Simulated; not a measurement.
Results of a calculation; reference values are marked as such.
Pr XV, 45 electrons, occupied as [Ar] 3d10 4s2 4p(1/2: 2, 3/2: 3) 4d10 (not the ground configuration).

Level of theory: Dirac Kohn-Sham, PBE, spin-unpolarised, spherical densities, finite nucleus; Fermi nuclear charge, rms radius 4.8919 fm (a radial shooting solver on a logarithmic mesh with Libxc functionals).

Energy parts (hartree):
part                       energy
total                  -9178.3925
kinetic                 9875.3360
electron-nucleus      -21931.9059
Hartree                 3085.1464
exchange-correlation    -206.9691

Orbitals (lengths in bohr, moments of r in powers of bohr; <r^-3> diverges for s and p1/2; r(max) is where P^2 peaks):
| orbital | occ. | eigenvalue (hartree) | <r^-3> | <1/r> | r(max) | small-component weight |
|---|---|---|---|---|---|---|
| 1s1/2 | 2 | -1545.620 | - | 64.69 | 0.01541 | 4.78e-02 |
| 2s1/2 | 2 | -257.1585 | - | 15.28 | 0.08740 | 1.04e-02 |
| 2p1/2 | 2 | -243.6320 | - | 15.26 | 0.06650 | 1.05e-02 |
| 2p3/2 | 4 | -225.9031 | 7512 | 13.77 | 0.07185 | 9.80e-03 |
| 3s1/2 | 2 | -63.48295 | - | 5.533 | 0.2492 | 3.22e-03 |
| 3p1/2 | 2 | -57.72762 | - | 5.446 | 0.2360 | 3.16e-03 |
| 3p3/2 | 4 | -54.20664 | 1534 | 5.074 | 0.2475 | 2.98e-03 |
| 3d3/2 | 4 | -44.16081 | 252.6 | 4.941 | 0.1985 | 2.86e-03 |
| 3d5/2 | 6 | -43.40179 | 228.9 | 4.847 | 0.2018 | 2.80e-03 |
| 4s1/2 | 2 | -20.27453 | - | 2.351 | 0.5734 | 1.05e-03 |
| 4p1/2 | 2 | -18.08031 | - | 2.258 | 0.5799 | 9.87e-04 |
| 4p3/2 | 3 | -17.26682 | 357.2 | 2.140 | 0.6030 | 9.33e-04 |
| 4d3/2 | 4 | -13.62037 | 51.72 | 1.961 | 0.6134 | 8.08e-04 |
| 4d5/2 | 6 | -13.46737 | 46.62 | 1.933 | 0.6205 | 7.95e-04 |

The highest occupied level is 4d5/2 at -366.47 eV. Summed over all electrons, <r^2> = 9.890 bohr^2, which gives a Langevin (diamagnetic) susceptibility term of -7.83 x 10^-6 cm^3/mol. The electron density at the nucleus is 4.167e+05 e/bohr^3.

The run behind this took 0.07 s (wall time) on one thread (processor not recorded).
